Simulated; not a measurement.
`C#CB[SiH2][SeH]` and `C#CBP` differ in one atom or group.

PBE0-D4/def2-TZVP geometries, multiplicity 1. Each molecule was computed in one conformer, which needn't be the lowest.

Scalar relativity is left out up to krypton.

```json
{"property": "HOMO–LUMO gap (PBE0/def2-TZVPP) / eV", "`C#CB[SiH2][SeH]`": "5.82"}
{"property": "LUMO energy (ωB97M-V/def2-TZVPP) / eV", "`C#CB[SiH2][SeH]`": "0.68"}
{"property": "LUMO energy (B3LYP/def2-TZVPP) / eV", "`C#CB[SiH2][SeH]`": "-1.28"}
{"property": "HOMO energy (PBE0/def2-TZVPP) / eV", "`C#CB[SiH2][SeH]`": "-6.90"}
{"property": "ideal-gas entropy at 298 K and 1 bar (rigid rotor, harmonic PBE0-D4/def2-TZVP) / J/(mol·K)", "`C#CB[SiH2][SeH]`": "358"}
{"property": "HOMO energy (B3LYP/def2-TZVPP) / eV", "`C#CB[SiH2][SeH]`": "-6.70"}
```

(1) What does the change do to each property? (Estimate.)

Results:

(1) Computed: 
| property | `C#CBP` | shift |
| --- | --- | --- |
| HOMO–LUMO gap (PBE0/def2-TZVPP) / eV | 5.09 | -0.73 |
| LUMO energy (ωB97M-V/def2-TZVPP) / eV | -0.30 | -0.98 |
| LUMO energy (B3LYP/def2-TZVPP) / eV | -2.43 | -1.15 |
| HOMO energy (PBE0/def2-TZVPP) / eV | -7.36 | -0.46 |
| ideal-gas entropy at 298 K and 1 bar (rigid rotor, harmonic PBE0-D4/def2-TZVP) / J/(mol·K) | 306 | -52 |
| HOMO energy (B3LYP/def2-TZVPP) / eV | -7.14 | -0.44 |

With PBE0 the HOMO falls by 0.46 eV and the LUMO falls by 1.19 eV, so the gap narrows by about 0.73 eV. PBE moves the HOMO by -0.44 eV and ωB97M-V by -0.52 eV. The zero-point energy changes by -22.1 kJ/mol with -6 modes.

B3LYP here is the variant with VWN-RPA as its local correlation; programs differ in this.

Spin–orbit coupling is left out; it splits and shifts lone-pair levels of the heavy atoms by tenths of an eV.

Positive LUMOs are unbound, so they and the gaps depend on the basis.

Wall times of runs on species here (8 to 10 atoms): PBE0-D4/def2-TZVPP single point (2 runs), 2.5 to 4.1 s each; B97M-V/def2-TZVPP single point (2 runs), 9.5 to 11 s each; wB97M-V/def2-TZVPP single point (2 runs), 11 to 16 s each; PBE0-D4/def2-TZVP relaxation (2 runs), 21 to 45 s each; PBE0-D4/def2-TZVP vibrational analysis (2 runs), 94 s to 3.3 min each. They ran on 2 to 4 threads of Arm Neoverse V1. The hosts were shared with other jobs. The program was a development build.
